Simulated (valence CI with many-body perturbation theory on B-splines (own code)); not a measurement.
The numbers below are computed, except where a source is named.
**Rn⁸⁰⁺: what the settings do**

Method: valence CI with perturbative core correlation (CI+MBPT): four valence electrons over a frozen Dirac-Fock core [He], a basis of 6 s, 6 p, 5 d, 3 f, 1 g functions for each j, with the one-electron correlation potential Σ1 (screened to all orders), the two-electron term Σ2, the three-electron term Σ3, Breit, model QED; selected single and double excitations, second order for the rest, scaled by the run's own slope (own B-spline code, finite nucleus).

No measured spectrum was set against this ion. As an estimate, large intervals hold to a few tenths of a per cent, small ones and those within an open d or f shell to about a per cent.

The reference run has the lowest level (2s^2 2p1/2^2) J=0 and an ionisation energy of 26315.2 eV. Its largest variational space holds 7321 state functions.

Levels are named by their leading jj configuration (3d3/2^4 stands for four electrons in 3d with j = 3/2), which in mixed levels can hold well under half, so a name can repeat and another be missing. Letters in brackets count levels of one name in rising energy.

Changed runs:
A. hole-hole ladder in Σ2 on → off; cutoff of virtual states (hartree) 14792 → 23520
B. correlating orbitals by l 3 3 3 2 1 → 4 2 1 2 3
C. lowest core n in screening and Σ2 1 → 1
D. box radius (bohr) 0.72059 → 0.45 (bad on purpose)

Excitation energies of the reference run in eV, and shifts in cm⁻¹:

```
                     Level  Reference       A       B  C        D
    (2s^2 2p1/2 2p3/2) J=1     2870.1     +64    -295  0      -27
    (2s^2 2p1/2 2p3/2) J=2     2887.8     +64    -191  0      -36
    (2s 2p1/2^2 2p3/2) J=2     3261.2    -1.3    -224  0      -28
    (2s 2p1/2^2 2p3/2) J=1     3369.4    +2.5     +34  0      -17
        (2s^2 2p3/2^2) J=2     5796.0    +174    -362  0      -45
        (2s^2 2p3/2^2) J=0     5874.8    +268    -202  0      -19
(2s 2p1/2 2p3/2^2) J=2 [a]     6098.3     +46    -534  0      -53
    (2s 2p1/2 2p3/2^2) J=3     6144.9     +52    -402  0      -70
    (2s 2p1/2 2p3/2^2) J=0     6229.6    +142    -214  0      -13
(2s 2p1/2 2p3/2^2) J=1 [a]     6257.3     +58    -234  0      -44
(2s 2p1/2 2p3/2^2) J=2 [b]     6264.0     +54     -87  0      -55
(2s 2p1/2 2p3/2^2) J=1 [b]     6270.1    +148    -239  0      -20
    Ionisation energy (eV)    26315.2  +0.015  -0.094  0  -0.0078
```

No effect on these energies: C.

Time and hardware: 5 timed runs behind this took 7.4 to 9.5 s of wall time each (median 8.5 s), on one thread of Intel Xeon Platinum 8259CL (Skylake/Cascade Lake). The hosts were shared with other jobs.
